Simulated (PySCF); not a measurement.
PySCF was given this input:
```python
from pyscf import gto, scf, dft

mol = gto.Mole()
mol.atom = '''
    O    -0.00407297    0.07202035    1.17779240
    C     0.01523432    1.11149462    0.36439717
    C    -0.01720427   -1.02440881    0.38574577
    C     0.01590251    0.77672463   -0.94435828
    C    -0.00581900   -0.65162965   -0.92354072
    H    -0.03380726   -1.98146239    0.86699691
    H     0.02937772    1.41963845   -1.79726451
    H    -0.01166803   -1.28742368   -1.78553519
'''
mol.basis = 'def2-svp'
mol.spin = 1
mol.verbose = 4
mol.build()

mf = dft.UKS(mol)
mf.xc = 'lda,vwn'
mf = mf.density_fit(auxbasis='def2-universal-jkfit')
mf.kernel()
```

Question: What does this run give for the Mulliken (on the basis functions themselves) charges in atom order, dipole moment?

Answer: 
```yaml
Mulliken (on the basis functions themselves) charges in atom order: O1 -0.12, C2 0.11, C3 0.04, C4 -0.11, C5 -0.05, H6 0.05, H7 0.04, H8 0.04
dipole_moment: 1.28 D
```

These values belong to the state on which the SCF converged, which isn't shown to be the lowest.
